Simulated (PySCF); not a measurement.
Si(F)(SH)3 (FH₃S₃Si), SMILES [Si](F)(S)(S)S. Heavy atoms are numbered as in [F:1][Si:2]([SH:3])([SH:4])[SH:5]. Hydrogens are named by the atom that carries them.

Geometry optimised at r2SCAN-D4/def2-SVP. The structure was generated by enumeration, and PubChem lists no compound with its InChIKey, so it may never have been made. The values are those of a single conformer.

These are M06-2X/def2-TZVP (PySCF) values and carry that method's errors.

Atomic charges (e), one atom of each kind:

```csv
atom,meta-Löwdin,Löwdin,IAO
F1,-0.52,[?],-0.55
Si2,1.03,[?],1.13
S3 (SH),-0.28,[?],-0.30
H on S3,0.11,[?],0.11
```

**Question.** Some entries are withheld; supply them. (The exact figures need the calculation; the answer reports its results.)

**Answer.** 
- F1, Löwdin: -0.02
- Si2, Löwdin: -0.69
- S3 (SH), Löwdin: 0.17
- H on S3, Löwdin: 0.07

Computed Mayer and Wiberg (Löwdin basis) orders of the bonds:
| bond | Mayer | Wiberg |
|---|---|---|
| F1–Si2 | 1.06 | 1.67 |
| Si2–S3 | 1.21 | 1.66 |
| Si2–S4 | 1.21 | 1.66 |
| Si2–S5 | 1.21 | 1.66 |
